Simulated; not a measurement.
Consider the redistribution: `C=N[SiH2]O[SiH3]` + `[Cl][Hf]([Cl])([Cl])[Br]` → `C=N[SiH2]Br` + `[SiH3][O][Hf]([Cl])([Cl])[Cl]`.

Gas-phase electronic energies from the program, PBE0-D4/def2-TZVP geometries. CCSD(T)/CBS adds triple-zeta CCSD(T) − MP2 to the extrapolated MP2 energy (def2 sets, frozen cores). DFT in def2-TZVPP. B3LYP here is the variant with VWN-RPA as its local correlation; programs differ in this. Elements past krypton have def2 core potentials. For Br, Hf outer-core shells are correlated without core-valence functions, which leaves a few kJ/mol of doubt a bond. Scalar relativity is left out up to krypton. Each species was taken in one conformer, which may not be the lowest.

```json
{"level": "B3LYP-D4", "ΔE (kJ/mol)": "18.0"}
{"level": "r2SCANh", "ΔE (kJ/mol)": "18.7"}
{"level": "CCSD(T)/def2-SVP", "ΔE (kJ/mol)": "0.7"}
{"level": "SCS-MP2/def2-TZVPP", "ΔE (kJ/mol)": "16.5"}
```

(1) What does CCSD(T)/CBS give? (An estimate is asked.)

Largest T1 diagnostic among the species: 0.014.

Answers

(1) Computed: +17.7 kJ/mol. The listed levels differ from it by 0.3, 1.0, -17.0, -1.2 kJ/mol.

In def2-TZVPP, CCSD(T) changes the Hartree–Fock value by −6.4 kJ/mol (the triples alone add +0.2 kJ/mol) and MP2 changes it by −5.1 kJ/mol. From PBE to PBE0 (25 % exact exchange), in def2-TZVPP and without D4, ΔE moves by +3.9 kJ/mol. At CCSD(T), def2-SVP lies −17.0 kJ/mol from the extrapolated value and def2-TZVPP −1.5 kJ/mol.

CCSD(T)/CBS has its own doubt, a few kJ/mol and more with outer-core shells, so smaller differences from it don't rank the levels.

Wall-clock times of runs on species here (5 to 12 atoms): CCSD(T)/def2-SVP single point (4 runs), 2.8 to 14 s each on 2 to 4 threads, plus one NVIDIA H100 GPU for one of the runs; CCSD(T)/def2-TZVPP single point (4 runs), 6.5 s to 5.2 min each on 2 to 4 threads, plus one NVIDIA H100 GPU for one of the runs. They ran on various AMD EPYC and Arm Neoverse processors (where recorded). Some hosts and some GPUs were shared, so the times are rough. The program was a development build.
